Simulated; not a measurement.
Fr85+, 2 electrons, occupied as [He].

Method: scalar-relativistic Kohn-Sham, r2SCAN, spin-polarised, spherical densities, finite nucleus; meta-GGA in the generalised Kohn-Sham scheme; Fermi nuclear charge, rms radius 5.6951 fm; computed with a radial shooting solver on a logarithmic mesh with Libxc functionals.

Energy parts (hartree):
total: -8467.9264
kinetic: 10905.3331
electron-nucleus: -19437.5095
Hartree: 129.9454
exchange-correlation: -65.6954

Orbitals (lengths in bohr, moments of r in powers of bohr; <r^-3> diverges for s and p1/2):
| orbital | occ. | eigenvalue (hartree) | <r^-3> | <r> |
|---|---|---|---|---|
| 1s | 2 | -4180.111 | - | 0.01473 |

The highest occupied level is 1s at -113747 eV. Summed over all electrons, <r^2> = 0.0006044 bohr^2, which gives a Langevin (diamagnetic) susceptibility term of -0.000479 x 10^-6 cm^3/mol. For comparison, the ionisation energy in NIST's Atomic Spectra Database is 113821.9 eV (theoretical). In exact Kohn-Sham theory the highest level is minus the ionisation energy, but local and semilocal functionals leave it too shallow, through self-interaction and a potential that decays too fast; potentials with the right tail come closer. The electron density at the nucleus is 3.759e+06 e/bohr^3 (large components only). The density falls to 0.001 e/bohr^3 at r = 0.11 bohr.

Beside tabulated values, note that scalar-relativistic runs lack spin-orbit coupling.

Cost: the run behind this took 0.03 s on one thread (processor not recorded).
